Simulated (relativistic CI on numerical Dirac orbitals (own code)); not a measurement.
# What each ingredient does to the levels of Fm XCIII

Base calculation: Dirac-Coulomb-Breit CI, separate exchange-only KLI orbitals for each configuration, model QED (radiative potential, 1s self-energy scaled to tabulated hydrogen-like ionisation energies), unscaled Slater integrals.

CI space (outside the closed core 1s2): 2s2.2p4, 2s.2p5, 2p6, 2s2.2p3.3s, 2s2.2p3.3p, 2s2.2p3.3d, 2p5.3s, 2p5.3p, 2p5.3d, 2s.2p4.3s, 2s.2p4.3p, 2s.2p4.3d, 2s2.2p3.4s, 2s2.2p3.4p, 2s2.2p3.4d, 2s2.2p3.4f, 2s2.2p2.3s2, 2s2.2p2.3s.3p, 2s2.2p3.5s, 2s2.2p2.3s.3d, 2s2.2p3.5p, 2s2.2p2.3p2, 2s2.2p3.5d, 2s2.2p3.5f, 2s2.2p3.5g, 2s2.2p2.3p.3d, 2s.2p4.4s, 2s.2p3.3s2, 2s2.2p2.3d2, 2s.2p4.4p, 2s.2p4.4d, 2s.2p4.4f, 2s.2p3.3s.3p, 2s.2p3.3s.3d, 2s.2p3.3p2, 2s.2p3.3p.3d. Levels of other configurations are missing.

Variants: (1) valence Slater integrals scaled by 0.9; (2) Breit term removed; (3) non-relativistic limit. Shifts of the energy above 2s2.2p4 3P_2, in eV, for the lowest level and the first level of each name with at least 55 % of one term (blank where a level changes its place among those of its configuration and J or its character, or is not in the variant):

```
           Level     Base  Δ(1)    Δ(2)      Δ(3)
    2s2.2p4 3P_2      0.0   0.0     0.0       0.0
    2s2.2p4 1S_0     98.1  -7.4   -23.1          
    2s2.2p4 3P_1   6017.5  +1.9   +54.0   -6017.5
    2s2.2p4 1D_2   6032.3  -1.7   +74.6   -5977.1
    2s.2p5 3P°_2   6689.8  +3.7   +12.7   -6243.1
    2s.2p5 1P°_1   6824.8  -8.6    +2.3          
    2s2.2p4 3P_0  12123.4  -1.1  +107.8          
    2s.2p5 3P°_0  12738.4  +4.1   +60.8  -12291.7
    2s.2p5 3P°_1  12782.3  -2.1   +77.3          
        2p6 1S_0  13573.5  -2.0    +8.4  -12531.4
 2s2.2p3.3p 3P_0  17524.5  -8.3   +21.6    -344.2
2s2.2p3.3d 3P°_0  17637.5  -1.8   +20.6          
2s2.2p3.3s 3S°_1  21520.2  +2.7   +95.9          
2s2.2p3.3s 3D°_3  21520.9  -0.2  +123.5   -4412.8
```

At this charge energies of transitions that change n are usually good to better than 1 %, and those within a shell (Δn = 0) to a few per cent.

Ionisation energy from the two ground configurations alone: base 31322.6 eV; Breit term removed 31368.9 eV. The NIST ASD value (theoretical) is 31300 eV.

LS names give the leading component of a level, which can be under half, so a name can repeat, a term be missing and a line seem to break the LS rules.

Run times: 4 timed runs behind this needed 1.6 to 8.3 s of wall time each, on one thread (processor not recorded).
